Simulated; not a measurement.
Ideal-gas functions of `[SiH3]O[Si]S` at 400 K and 1 bar, from a frequency run at PBE0-D4/def2-TZVP.

Molar mass 108.27 g/mol, point group Cs (symmetry number 1), electronic degeneracy 1, moments of inertia 40.369, 359.091, 393.519 u Å². Harmonic wavenumbers (cm⁻¹, unscaled): 55, 77, 91, 220, 352, 492, 576, 662, 725, 736, 952, 955, 968, 1066, 2227, 2244, 2246, 2700.

Use S(trans) = R[1.5 ln M + 2.5 ln T − 1.1517]; rotational temperatures θ = 24.2544 K / I; S(rot) = R[ln(√π/σ · √(T³/θAθBθC)) + 1.5]; for each mode x = 1.438777 ν̃/T, S = R[x/(eˣ − 1) − ln(1 − e⁻ˣ)] and H = RT x/(eˣ − 1); 1 cm⁻¹ = 0.0119627 kJ/mol; R = 8.31446 J/(mol·K).

By hand: the entropy, in J/(mol·K).

Translation 173.4. Rotation: θ = 0.6008, 0.0675, 0.0616 K, giving 116.9. Vibration, mode by mode: 21.80, 19.02, 17.64, 10.47, 6.89, 4.58, 3.60, 2.82, 2.36, 2.29, 1.23, 1.22, 1.18, 0.89, 0.02, 0.02, 0.02, 0.01, in all 96.1. Electronic 0.0. Sum 386.4 J/(mol·K).

By hand: H − E and G − E in kJ/mol, counted from the electronic energy.

Zero-point energy ½ × 17344 × 0.0119627 = 103.7; thermal vibration 18.4; translation, rotation and pV give 4 RT = 13.3. H − E = 135.4 kJ/mol, and G − E = 135.4 − 400 × 386.4/1000 = -19.2 kJ/mol.

Vibration gives 25 % of the entropy, 58.5 J/(mol·K) of it from the modes under 150 cm⁻¹: soft modes count most, and the harmonic formula is weakest for them. The sum counts one conformer and one mirror image; others add a mixing term.

Wall times of runs on this molecule (8 atoms): PBE0-D4/def2-TZVP relaxation, 1.9 min; PBE0-D4/def2-TZVP vibrational analysis, 2.2 min. They ran on 2 threads of AMD EPYC 7R13. The hosts were shared, so the times are rough. The program was a development build.
